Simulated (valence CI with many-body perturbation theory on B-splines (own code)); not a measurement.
Values are calculated unless marked as measured or tabulated.
## Hyperfine factors and g values of Og IV

Level of theory: relativistic CI+MBPT: five valence electrons over a frozen Dirac-Fock core [Rn] 5f14 6d10, radial functions for each j: 9 s, 9 p, 8 d, 6 f, 3 g, 1 h, with the one-electron correlation potential Σ1 (screened to all orders), the two-electron term Σ2, the three-electron term Σ3, Breit, model QED; selected single and double excitations, second order for the rest, scaled by the run's own slope (own B-spline code, finite nucleus).

No measured levels were compared; by estimate levels hold to about 250 cm⁻¹ or 0.2 % of their energy and the worst to 1 %, as in measured heavy ions of charge 2 to 7. Core correlation moves these levels by up to 8600 cm⁻¹, and in measured spectra 5 to 20 % of such shifts remained as error; rates that hang on mixing are uncertain with them. The list stops below the first excitations out of the core. The start configuration was taken from a lighter ion of the sequence.

A/g_I is the dipole constant over the nuclear g factor μ/I (μ in nuclear magnetons, uniformly magnetised nucleus), B/Q the quadrupole constant per barn. Both hold the static response of the core; the bare values leave it out. Large factors of s and p1/2 electrons are usually good to 5 to 10 %; those of open d and f shells near neutrality can be off by tens of per cent, and small factors of p3/2, d and f electrons come from cancelling terms and can be off by a factor of two or in sign, in half-filled shells by more. B is blank for J = 1/2, where it vanishes, and for nearly pure S terms. Energies count from the lowest level.

Levels are named by their leading jj configuration (3d3/2^4 stands for four electrons in 3d with j = 3/2), which in mixed levels can hold well under half, so a name can repeat and another be missing.

```tsv
Level	E (cm⁻¹)	g	A/g_I (MHz)	A/g_I bare	B/Q (MHz/b)	B/Q bare
(7s^2 7p1/2^2 7p3/2) J=3/2	0.0	1.367	-2310	-1880	5960	4890
(7s^2 7p1/2^2 8s) J=1/2	84561	2.026	94400	88400		
(7s^2 7p1/2 7p3/2^2) J=3/2	91497	1.459	-37800	-34500	2000	1740
(7s^2 7p1/2 7p3/2^2) J=5/2	96793	1.196	33200	31000	-113	-63.0
(7s^2 7p1/2^2 7d3/2) J=3/2	99318	0.792	-143	-176	223	-127
(7s^2 7p1/2 7p3/2^2) J=1/2	105595	0.665	177000	164000		
(7s^2 7p1/2^2 7d5/2) J=5/2	107699	1.204	-239	-136	-638	-937
(7s^2 7p1/2^2 8p1/2) J=1/2	113754	0.666	36100	33600		
(6f5/2 7s^2 7p1/2^2) J=5/2	122426	0.852	799	1120	-440	-807
(6f7/2 7s^2 7p1/2^2) J=7/2	126491	1.146	-254	-229	-1480	-1900
```

Cost: the calculation behind this took 3.8 min (wall time) on one thread of Intel Xeon at 2.3 GHz. The host was shared with other jobs.
